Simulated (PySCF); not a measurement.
## NMR parameters from quadrupole coupling constants

Species: C3H3F3O2.
Cartesian coordinates in Å at the PBE0-D3(BJ)/def2-TZVP level; atoms count from 1:
```xyz
11
C3H3F3O2 angstrom
C     -1.851    0.112    0.461
O     -0.483    0.522    0.384
C      0.363   -0.410   -0.013
O      0.107   -1.537   -0.307
C      1.794    0.172   -0.047
F      1.846    1.249   -0.830
F      2.177    0.530    1.180
F      2.646   -0.727   -0.508
H     -1.962   -0.688    1.193
H     -2.403    0.995    0.769
H     -2.193   -0.239   -0.512
```

Computed at PBE0/pcSseg-2 (PySCF, non-relativistic):

```
atom                 environment  nucleus  spin I    Q (b)  CQ = χzz (MHz)      η
  O2  ester single-bonded oxygen      17O     5/2  -0.0256          -9.866  0.342
  O4       ester carbonyl oxygen      17O     5/2  -0.0256           9.841  0.320
```

Problem. Which field gradients stand behind these couplings (CQ in MHz = 234.96 × Q in b × Vzz in au)?

Solution. The tensor is traceless, so η fixes the two smaller values:

```csv
atom,Vxx (au),Vyy (au),Vzz (au),Vzz (10²¹ V/m²)
O2,-0.540,-1.100,1.640,15.94
O4,0.556,1.080,-1.636,-15.90
```

Problem. Give the quadrupolar product PQ = |CQ|√(1 + η²/3), the quadrupolar frequency νQ = 3|CQ|/[2I(2I − 1)] and the Larmor frequency ν0 = |g| × 7.62259 MHz/T × B at 18.8 T, with g(17O) = −0.75752.

Solution. 
```json
{"atom": "O2", "PQ (MHz)": "10.06", "νQ (MHz)": "1.480", "ν0 (MHz)": "108.56", "νQ/ν0": "0.014"}
{"atom": "O4", "PQ (MHz)": "10.01", "νQ (MHz)": "1.476", "ν0 (MHz)": "108.56", "νQ/ν0": "0.014"}
```

For O2: PQ = 9.866 × 1.0193, νQ = 9.866 × 0.1500, ν0 = 5.7742 MHz/T × 18.8 T.

Problem. For half-integer spins with νQ below a tenth of ν0, find the second-order shift of the centre of gravity of the central transition at 18.8 and 23.5 T.

Solution. δ = −(3/40)(PQ/ν0)² [I(I + 1) − 3/4]/[I²(2I − 1)²], in ppm:

```json
{"site": "17O at O2", "18.8 T": "-51.5", "23.5 T": "-33"}
{"site": "17O at O4", "18.8 T": "-51", "23.5 T": "-32.6"}
```

Problem. Take a correlation time of 2 ps, isotropic tumbling and extreme narrowing. What quadrupolar relaxation rates and linewidths follow?

Solution. 1/T1 = 1/T2 = (3π²/10)(2I + 3)/[I²(2I − 1)] × PQ² × τc; the width is 1/(πT2).

| site | spin factor (2I + 3)/[I²(2I − 1)] | 1/T1 (s⁻¹) | T1 (ms) | linewidth (Hz) |
| --- | --- | --- | --- | --- |
| 17O at O2 | 0.320 | 192 | 5.22 | 61 |
| 17O at O4 | 0.320 | 190 | 5.27 | 60.4 |

Isolated species at its PBE0-D3(BJ)/def2-TZVP geometry (one conformer only).

Time and hardware: the PBE0/pcSseg-2 NMR shielding run behind this (11 atoms in its input) took 1.9 min of wall time on 2 threads of Intel Xeon at 2.5 GHz, with a peak memory of 2.1 GiB. The host was shared, so the time is rough.
